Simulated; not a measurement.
Problem. Species: the rutherfordium ion Rf88+. Configuration: [Ne] 3s2 3p4. Method: Dirac Kohn-Sham, LDA (Slater exchange, Perdew-Wang correlation), spin-unpolarised, spherical densities, point nucleus; open shells are shared between the two j in proportion to 2j + 1; computed with a radial shooting solver on a logarithmic mesh with Libxc functionals. Some entries of the table are withheld. Estimate them.

orbital     occ.  eigenvalue (eV)  <1/r> (bohr^-1)
1s1/2          2        -166603.4            158.2
2s1/2          2        -39537.49            41.58
2p1/2          2              (1)            41.25
2p3/2          4              (2)            26.58
3s1/2          2              (3)            15.80
3p1/2    1.33333        -15322.96            15.63
3p3/2    2.66667        -13319.26            11.57
3d3/2          0        -12951.12            11.40
3d5/2          0        -12551.23            10.71
4s1/2          0        -8210.100            7.984
4p1/2          0        -8070.386            7.910
4p3/2          0        -7277.060            6.317

Solution. 
(1) 2p1/2 eigenvalue (eV): -38626.16
(2) 2p3/2 eigenvalue (eV): -31291.00
(3) 3s1/2 eigenvalue (eV): -15653.29

Cost: the run behind this took 0.1 s of wall time on one thread of Arm Neoverse N1. The host was shared, so the time is rough.
